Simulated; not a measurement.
Values are calculated unless marked as measured or tabulated.
All-electron atom: Ag4+ in [Kr] 4d6 5d1 (not the ground configuration).

Level of theory: scalar-relativistic Kohn-Sham, PBE, spin-polarised, spherical densities, finite nucleus; open shells are filled with parallel spins first (spin-orbit coupling, left out, can overturn this in heavy ions); Fermi nuclear charge, rms radius 4.5454 fm (a radial shooting solver on a logarithmic mesh with Libxc functionals).

Energy parts (eV):
| part | energy |
|---|---|
| total | -144500.095 |
| kinetic | 150125.155 |
| electron-nucleus | -346453.151 |
| Hartree | 55823.407 |
| exchange-correlation | -3995.505 |

Orbitals (lengths in bohr, moments of r in powers of bohr; <r^-3> diverges for s and p1/2; r(max) is where P^2 peaks):
orbital  occ.  eigenvalue (eV)  <r^-3>     <r^2>   r(max)      <r^4>
1s up       1        -25397.45       -  0.001309  0.02016  4.451e-06
1s down     1        -25397.46       -  0.001309  0.02016  4.451e-06
2s up       1        -3798.719       -   0.02146   0.1140  0.0007915
2s down     1        -3797.744       -   0.02146   0.1140  0.0007913
2p up       3        -3414.413    3777   0.01691  0.09115  0.0005676
2p down     3        -3413.673    3778   0.01691  0.09114  0.0005673
3s up       1        -752.0031       -    0.1553   0.3325    0.03696
3s down     1        -751.5250       -    0.1552   0.3326    0.03688
3p up       3        -625.8434   676.0    0.1568   0.3257    0.03956
3p down     3        -625.2928   675.6    0.1567   0.3258    0.03943
3d up       5        -427.1061   92.40    0.1422   0.2736    0.03790
3d down     5        -426.2359   92.35    0.1421   0.2738    0.03770
4s up       1        -161.9452       -    0.9064   0.8185      1.211
4s down     1        -158.0997       -    0.9030   0.8162      1.206
4p up       3        -124.4967   118.6     1.065   0.8681      1.723
4p down     3        -120.5440   119.6     1.064   0.8655      1.728
4d up       5         -69.3712   11.60     1.565   0.9835      4.089
4d down     1         -65.4645   11.56     1.591   0.9815      4.275
4f up       0         -22.9670  0.4037     6.728    1.905      82.80
5s up       0         -48.1091       -     4.963    1.939      35.06
5s down     0         -45.7567       -     5.019    1.960      35.61
5p up       0         -38.5844   20.23     6.409    2.194      58.70
5p down     0         -36.3720   19.94     6.407    2.211      58.31
5d up       1         -25.6828   1.853     10.75    2.887      165.2
6d up       0         -13.9527  0.7948     34.96    5.689       1663

The highest occupied level is 5d up at -25.683 eV. The configuration is held as typed, so some empty levels lie below it. The electron density at the nucleus is 1.494e+05 e/bohr^3 (large components only).

The calculation behind this needed 0.3 s of wall time on one thread of Arm Neoverse N1. The host was shared with other jobs, which can slow a run.
